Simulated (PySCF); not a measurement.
Nuclear quadrupole coupling in `C[P@](=S)(C(F)=C(F)F)C1CC1`

C6H8F3PS.
Z-matrix (Å and degrees, GFN2-xTB geometry), rows numbered from 1:
```
C 
P   1  1.8365
S   2  1.9268  1  115.62
C   2  1.8621  1  102.46  3  -123.54
F   4  1.3363  2  115.56  1   125.29
C   4  1.3275  2  125.16  1   -55.57
F   6  1.3283  4  122.07  2     0.83
F   6  1.3201  4  127.31  2  -179.68
C   2  1.8270  1  104.96  3   130.08
C   9  1.5034  2  115.38  1   -95.43
C  10  1.4883  9   60.30  2  -106.91
H   1  1.0868  2  112.50  3   179.22
H   1  1.0899  2  108.66  3    56.74
H   1  1.0904  2  106.72  3   -60.26
H   9  1.0821  2  116.12  1    49.95
H  10  1.0792  9  117.91 11  -109.58
H  10  1.0817  9  117.41 11   107.32
H  11  1.0794  9  118.10 10   109.54
H  11  1.0817  9  117.24 10  -107.33
```

Field gradients from the PBE0/pcSseg-1 density (PySCF, non-relativistic), principal values in atomic units, ordered |Vxx| ≤ |Vyy| ≤ |Vzz|:

```csv
atom,Vxx,Vyy,Vzz
S3,-1.0464,-1.2491,2.2956
```

Q: Find the asymmetry η = (Vxx − Vyy)/Vzz and the couplings χ = eQV/h (234.96 MHz × Q in barn × V in au), with Q(33S) = −0.0678 b.

A: 
| atom | environment | nucleus | η | χzz (MHz) | χxx (MHz) | χyy (MHz) |
| --- | --- | --- | --- | --- | --- | --- |
| S3 | sulfur bonded to P | 33S | 0.09 | -36.57 | 16.67 | 19.90 |

The tensor is traceless: Vxx + Vyy + Vzz = 0.

Q: What is Vzz at S3 in SI units (1 au = 9.71736 × 10²¹ V/m²)?

A: 2.2956 au = 22.307 × 10²¹ V/m².

Q: And the gradient at the other heavy atoms, for which no coupling is worked out here?

A: 
| atom | environment | Vzz (au) | η |
| --- | --- | --- | --- |
| C1 | sp3 carbon bound to phosphorus | 0.116 | 0.05 |
| P2 | phosphorus bonded to 3 C and S | 0.486 | 0.54 |
| C4 | vinylic C–F carbon | 0.404 | 0.18 |
| F5 | vinyl fluorine | 3.193 | 0.05 |
| C6 | =CF2 carbon | 0.464 | 0.26 |
| F7 | vinyl fluorine | 2.950 | 0.03 |
| F8 | vinyl fluorine | 2.991 | 0.06 |
| C9 | sp3 carbon bound to phosphorus | 0.192 | 0.92 |
| C10 | three-membered-ring carbon | 0.192 | 0.37 |
| C11 | three-membered-ring carbon | 0.193 | 0.39 |

Q: What couplings would deuterons (Q(2H) = 0.00286 b) have in place of the hydrogens, at this geometry?

A: 
```tsv
atom	bonded to	bond length (Å)	Vzz (au)	η	χzz (kHz)
H12	C1	1.087	0.3145	0.01	211
H13	C1	1.090	0.3089	0.02	208
H14	C1	1.090	0.3086	0.02	207
H15	C9	1.082	0.3245	0.09	218
H16	C10	1.079	0.3320	0.06	223
H17	C10	1.082	0.3185	0.06	214
H18	C11	1.079	0.3314	0.06	223
H19	C11	1.082	0.3183	0.06	214
```

Geometry: GFN2-xTB, one conformer, isolated molecule. GFN2-xTB bond lengths can be off by several hundredths of an ångström, more for odd bonds, and the gradients follow them. The small basis limits the accuracy of the gradients.

Timing: the PBE0/pcSseg-1 NMR shielding run behind this (19 atoms in its input) needed 83 s (wall time) on one thread (processor not recorded).
